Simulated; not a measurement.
Values are calculated unless marked as measured or tabulated.
Species: Nb2+. Configuration: [Ar] 3d10 4s2 4p5.5 4d3.5 (fractional occupations, a model configuration). Code: a radial shooting solver on a logarithmic mesh with Libxc functionals. Model: scalar-relativistic Kohn-Sham, PBE, spin-polarised, spherical densities, point nucleus; open shells are filled with parallel spins first (spin-orbit coupling, left out, can overturn this in heavy ions).

Unscreened Slater integrals over Kohn-Sham orbitals (hartree). They are taken over the spin-up orbitals. Empty in this configuration: 5s.

F0(4d,4d): 0.50167
F2(4d,4d): 0.25185
F4(4d,4d): 0.16412
F0(4d,4p): 0.57644
F2(4d,4p): 0.27768
G1(4d,4p): 0.34153
G3(4d,4p): 0.20771
F0(4d,4s): 0.59580
G2(4d,4s): 0.24001
F0(4d,3d): 0.68140
F2(4d,3d): 0.11377
F4(4d,3d): 0.047772
G0(4d,3d): 0.036395
G2(4d,3d): 0.040326
G4(4d,3d): 0.030177
F0(4d,5s): 0.35372
G2(4d,5s): 0.079903
F0(4p,4p): 0.69888
F2(4p,4p): 0.36810
F0(4p,4s): 0.73510
G1(4p,4s): 0.49798
F0(4p,3d): 0.90619
F2(4p,3d): 0.20529
G1(4p,3d): 0.065830
G3(4p,3d): 0.063228
F0(4p,5s): 0.37382
G1(4p,5s): 0.029945
F0(4s,4s): 0.77845
F0(4s,3d): 0.99220
G2(4s,3d): 0.081096
F0(4s,5s): 0.37869
G0(4s,5s): 0.019223
F0(3d,3d): 2.1056
F2(3d,3d): 1.0338
F4(3d,3d): 0.65603
F0(3d,5s): 0.40622
G2(3d,5s): 0.010431
F0(5s,5s): 0.30061

Derived for the open shells (J is the average intra-shell exchange parameter used in DFT+U). 4p: J = F2/5 = 0.07362 hartree. 4d: Racah B = F2/49 - 5 F4/441 = 0.003279 hartree, C = 35 F4/441 = 0.01303 hartree, C/B = 3.97, F4/F2 = 0.652, J = (F2 + F4)/14 = 0.02971 hartree.

The run behind this needed 0.28 s of wall time on one thread (processor not recorded).
